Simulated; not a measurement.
Results of a calculation; reference values are marked as such.
Species: Cm45+. Configuration: [Kr] 4d10 4f5. Code: a radial shooting solver on a logarithmic mesh with Libxc functionals. Model: scalar-relativistic Kohn-Sham, PBEsol, spin-polarised, spherical densities, finite nucleus; open shells are filled with parallel spins first (spin-orbit coupling, left out, can overturn this in heavy ions); Fermi nuclear charge, rms radius 5.8153 fm.

Normalised radial functions P(r) = r R(r), r in bohr:

r            4s up    4p up
0.0007654   0.2999   0.0092
0.001115    0.3764   0.0166
0.001637    0.4639   0.0305
0.002403    0.5519   0.0555
0.003528    0.6209   0.1000
0.005138    0.6357   0.1750
0.007543    0.5438   0.3000
0.01107     0.2826   0.4873
0.01613    -0.1597   0.7181
0.02368    -0.6915   0.9146
0.03477    -0.9540   0.8579
0.05104    -0.4658   0.2772
0.07434     0.7109  -0.7366
0.1091      1.3630  -1.3128
0.1602      0.0232  -0.2376
0.2334     -1.9530   1.6666
0.3426     -1.9004   1.9868
0.503      -0.5886   0.7714
0.7385     -0.0492   0.0873
1.076      -0.0008   0.0020
1.579      0.0000   0.0000

4s up: eigenvalue -3404.0 eV, 3 radial nodes at r = 0.0143, 0.0600, 0.161 bohr, <r> = 0.287 bohr, 90 % of the charge inside 0.408 bohr. 4p up: eigenvalue -2979.0 eV, 2 radial nodes at r = 0.0571, 0.168 bohr, <r> = 0.306 bohr, 90 % of the charge inside 0.438 bohr.

The calculation behind this took 0.23 s of wall time on one thread (processor not recorded).
